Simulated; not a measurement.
`F[SiH2][GeH3]` + `C[SiH2]O` → `C[SiH2]O[SiH2]F` + GeH₄ at 500 K and 1 bar (cleavage of the Si–Ge bond).

Gas-phase electronic energies from the program, PBE0-D4/def2-TZVP geometries. CCSD(T)/CBS is the MP2 limit (def2-TZVPP, def2-QZVPP) plus CCSD(T) − MP2 in def2-TZVPP, frozen cores. This one scheme is used for every species. For Ge outer-core shells are correlated without core-valence functions, which leaves a few kJ/mol of doubt a bond. Scalar relativity is left out up to krypton. Each species was taken in one conformer, which may not be the lowest.

| species | CCSD(T)/CBS energy (Eh) | H − E (kJ/mol) | S (J/(mol·K)) |
| --- | --- | --- | --- |
| `F[SiH2][GeH3]` | -2468.03899 | 151.9 | 378.3 |
| `C[SiH2]O` | -405.96945 | 214.0 | 347.9 |
| `C[SiH2]O[SiH2]F` | -795.56184 | 261.2 | 461.3 |
| GeH₄ | -2078.49493 | 99.4 | 244.6 |

H − E and S are ideal-gas, rigid-rotor, harmonic terms from PBE0-D4/def2-TZVP, for one conformer and one mirror image of each species. 1 Eh = 2625.50 kJ/mol, R = 8.31446 J/(mol·K).

Problem. By hand: ΔE, ΔH, ΔS and ΔG.

Solution. ΔE = (-795.56184) + (-2078.49493) − (-2468.03899) − (-405.96945) = -0.04833 Eh = -126.9 kJ/mol. Δ(H − E) = 261.2 + 99.4 − 151.9 − 214.0 = -5.3, so ΔH = -132.2 kJ/mol. ΔS = 461.3 + 244.6 − 378.3 − 347.9 = -20.3 J/(mol·K). ΔG = -132.2 − 500 × (-20.3)/1000 = -122.0 kJ/mol.

Problem. By hand: the equilibrium constant, and the temperature at which ΔG would vanish if ΔH and ΔS stayed fixed.

Solution. log₁₀ K = −ΔG/(RT ln 10) = 12.7. ΔG = 0 at ΔH/ΔS = 6512 K, far beyond where these terms or the molecules hold.

ΔH outweighs TΔS. A doubt of 5 kJ/mol in ΔE shifts log₁₀ K by 0.5 here. Other conformers and mirror images would add mixing entropy, several J/(mol·K) or more a flexible species. Modes under 60 cm⁻¹, often nearly free rotors, make the harmonic entropy too high. These are equilibria of isolated gas molecules and say nothing of rates. Largest T1 diagnostic: 0.012 (customary marks: 0.02 for closed shells, 0.045 for open ones).

Wall times of runs on species here (5 to 12 atoms): PBE0-D4/def2-TZVPP single point (4 runs), 0.7 to 6 s each on 2 to 4 threads; CCSD(T)/def2-QZVPP single point (2 runs), 12 to 33 s each on 2 threads, plus one NVIDIA H100 GPU for one of the runs; MP2/def2-QZVPP single point (2 runs), 15 to 42 s each on 2 to 4 threads; PBE0-D4/def2-TZVP vibrational analysis (4 runs), 17 s to 4.7 min each on 2 to 4 threads. The processor was Arm Neoverse N1 (where recorded). Some hosts and some GPUs were shared, and the program was a development build.
